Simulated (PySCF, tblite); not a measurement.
One entry of a table of gas-phase calculations, keyed by method. Lists by class give the value and the number of equivalent atoms.

```json
{
 "formula": "C7H16NO",
 "smiles": "CO[C@@H](C)[N+]1(C)CCC1",
 "inchi": "InChI=1S/C7H16NO/c1-7(9-3)8(2)5-4-6-8/h7H,4-6H2,1-3H3/q+1/t7-/m0/s1",
 "charge": 1,
 "multiplicity": 1,
 "geometry_level": "GFN2-xTB",
 "atoms_angstrom": [
  ["C", 2.769, 0.858, 0.632],
  ["O", 1.51, 0.225, 0.802],
  ["C", 0.776, 0.028, -0.367],
  ["C", 1.247, -1.153, -1.209],
  ["N", -0.634, -0.15, 0.111],
  ["C", -0.76, -1.357, 0.937],
  ["C", -1.191, 1.058, 0.801],
  ["C", -2.429, 1.02, -0.1],
  ["C", -1.701, -0.042, -0.93],
  ["H", 3.47, 0.216, 0.095],
  ["H", 2.662, 1.809, 0.102],
  ["H", 3.142, 1.041, 1.637],
  ["H", 0.781, 0.945, -0.984],
  ["H", 2.148, -0.868, -1.745],
  ["H", 0.497, -1.433, -1.944],
  ["H", 1.487, -2.006, -0.582],
  ["H", -0.002, -1.327, 1.718],
  ["H", -0.619, -2.246, 0.327],
  ["H", -1.749, -1.389, 1.387],
  ["H", -1.34, 0.909, 1.867],
  ["H", -0.554, 1.928, 0.652],
  ["H", -2.663, 1.944, -0.619],
  ["H", -3.325, 0.657, 0.395],
  ["H", -1.304, 0.334, -1.872],
  ["H", -2.226, -0.979, -1.104]
 ],
 "electronic_structure_code": "PySCF",
 "results": {
  "GFN2-xTB geometry": {
   "point_group": "C1",
   "rotational_constants_GHz": [2.657, 1.181, 1.053]
  },
  "PBE0/pcSseg-1 ground state and GIAO shieldings, non-relativistic": {
   "homo_eV": -11.97,
   "lumo_eV": -3.1,
   "shift_vs_computed_TMS_C_by_class_ppm": [
    [103.1, 1],
    [64.2, 1],
    [60.4, 1],
    [60.1, 1],
    [43.3, 1],
    [14.0, 1],
    [12.4, 1]
   ],
   "shift_vs_computed_TMS_H_by_class_ppm": [
    [4.36, 1],
    [4.31, 1],
    [4.14, 1],
    [3.94, 1],
    [3.91, 3],
    [3.83, 1],
    [3.13, 3],
    [2.86, 1],
    [2.57, 1],
    [1.58, 3]
   ],
   "shielding_other_nuclei_by_class_ppm": [
    ["N", 179.2, 1],
    ["O", 283.1, 1]
   ],
   "charges_hirshfeld_e_by_atom": [-0.02, -0.11, 0.11, -0.11, 0.1, -0.04, 0.01, -0.05, 0.02, 0.06, 0.05, 0.07, 0.05, 0.07, 0.06, 0.06, 0.07, 0.07, 0.08, 0.08, 0.07, 0.07, 0.07, 0.08, 0.08]
  },
  "GFN2-xTB harmonic vibrations, gas phase": {
   "strongest_ir_bands_cm-1_km_per_mol_modes": [
    [1046.7, 60.5, 1],
    [1113.1, 50.8, 1],
    [1127.4, 35.2, 1],
    [1165.7, 33.5, 1],
    [1401.4, 41.1, 2],
    [2819.4, 37.7, 1]
   ],
   "zpe_kcal_per_mol": 141.0
  }
 }
}
```

The rotational constants make it an asymmetric top with κ = (2B − A − C)/(A − C) = -0.84, nearer the prolate limit (−1). With B = h/(8π²I), that is 505.379 GHz u Å² over I, the principal moments of inertia are 190.2, 428.1 and 479.8 u Å² (most abundant isotopes); the inertial defect Ic − Ia − Ib is -138.5 u Å² (zero for a rigid planar frame, negative otherwise).

 NMR classes are plain means over equivalent atoms (diastereotopic ones count apart unless rotation or inversion swaps them), as if these changed places fast; in this geometry the members of some classes differ.

Shape of the structure used: `[CH3:1][O:2][C@@H:3]([CH3:4])[N+:5]1([CH3:6])[CH2:7][CH2:8][CH2:9]1`: C1–O2–C3–C4 78°, O2–C3–N5–C6 -64°.

One conformer stands for the species.

Time and hardware: one of the runs behind this, the PBE0/pcSseg-1 NMR shielding run (25 atoms in its input), took 67 s of wall time on one thread (processor not recorded).
